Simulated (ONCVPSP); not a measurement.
**Before and after: ONCV potential for U (Z = 92)**

ONCVPSP 4.0.1 input, shortened (lines: element, Z, core and valence counts, functional; n l f; lmax; l rc ep ncon nbas qcut; lloc lpopt rc5 dvloc0; l nproj debl; icmod fcfact rcfact), LDA (Perdew-Zunger), scalar-relativistic:

```
  U 92.00   13    5        3      upf
    1    0    2.00
    2    0    2.00
    2    1    6.00
    3    0    2.00
    3    1    6.00
    3    2   10.00
    4    0    2.00
    4    1    6.00
    4    2   10.00
    4    3   14.00
    5    0    2.00
    5    1    6.00
    5    2   10.00
    5    3    3.00
    6    0    2.00
    6    1    6.00
    6    2    1.50
    7    0    1.50
    3
    0    2.70    0.00    4    7    4.50
    1    2.10    0.00    4    7    4.10
    2    3.35    0.00    5    9    4.30
    3    1.70    0.00    4    8    8.60
    4    5    1.30    0.00
    0    2    3.60
    1    1    2.20
    2    2    3.80
    3    3    0.50
    3    2.50    1.15
```

All-electron outer shells of the reference configuration (LDA (Perdew-Zunger), scalar-relativistic, ld1.x):

```csv
shell,level (eV),outermost node (bohr),outermost maximum (bohr)
5d,-98.58,0.43,0.80
6s,-47.64,0.78,1.35
6p,-22.96,0.89,1.61
7s,-4.25,1.75,3.46
5f,-3.07,0.44,1.07
6d,-2.24,1.07,2.44
```

Change: f: qcut 12.1.

Cutoffs: the cutoffs (Ha) at which the residual kinetic energy of the hardest occupied pseudo-wave falls to 1 and 0.1 mHa per electron; they do not see the model core or the augmentation charge, which bear on the density cutoff. Errors are all-electron minus pseudo energies relative to the spin-unpolarised reference configuration.

**Question.** How do hardness, ghosts and transferability respond?

**Answer.** The potential gets harder (33 Ha and 41 Ha → 46 Ha and 52 Ha); the bound ghosts move from f, p, s to p, s; the errors of the 3 common tests hardly move. The waves are optimised to have the least kinetic energy above qcut, so the cutoff follows it (qcut²/2 in Ha).

```tsv
quantity	base	changed
cutoff, loose	33 Ha	46 Ha
cutoff, tight	41 Ha	52 Ha
loose cutoff by channel	s 6.6 Ha, p 18 Ha, d 4.7 Ha, f 33 Ha	s 6.6 Ha, p 18 Ha, d 4.7 Ha, f 46 Ha
bound ghosts	s, p, f	s, p
GHOST(+) flags under 300 eV	d at 127.4 eV	d at 127.4 eV
tests with a reliable result	3 of 4	3 of 4
error for 5f3 6s2 6p6 6d1 7s2, meV [ΔE -0.98 eV]	-0.9	-0.9
error for 5f3 6s2 6p6 6d1 7s1, meV [ΔE 5.95 eV]	-2.6	-2.8
error for 5f3 6s2 6p6 6d1 7s0, meV [ΔE 18.29 eV]	-8.8	-8.7
s: phases at 2.74 bohr within 0.05 rad from the reference energy up to (Ha; the scan ends near 5)	3.0	3.0
p: phases at 2.13 bohr within 0.05 rad from the reference energy up to (Ha; the scan ends near 5)	2.3	2.3
d: phases at 3.40 bohr within 0.05 rad from the reference energy up to (Ha; the scan ends near 5)	0.9	0.9
f: phases at 1.73 bohr within 0.05 rad from the reference energy up to (Ha; the scan ends near 5)	to the end of the scan	to the end of the scan
rms error of d²Exc/dni dnj with the model core, mHa	3.83	3.84
```

 A true bound ghost makes a file unfit for plane-wave use even where its test errors are small: the radial tests pick states by their node count and pass the ghost by.

The phases are scanned on a grid, which can step over a narrow ghost, so a range of agreement may be shorter than given.

Two timed runs behind this needed 6.2 s of wall time each, on one thread (processor not recorded).
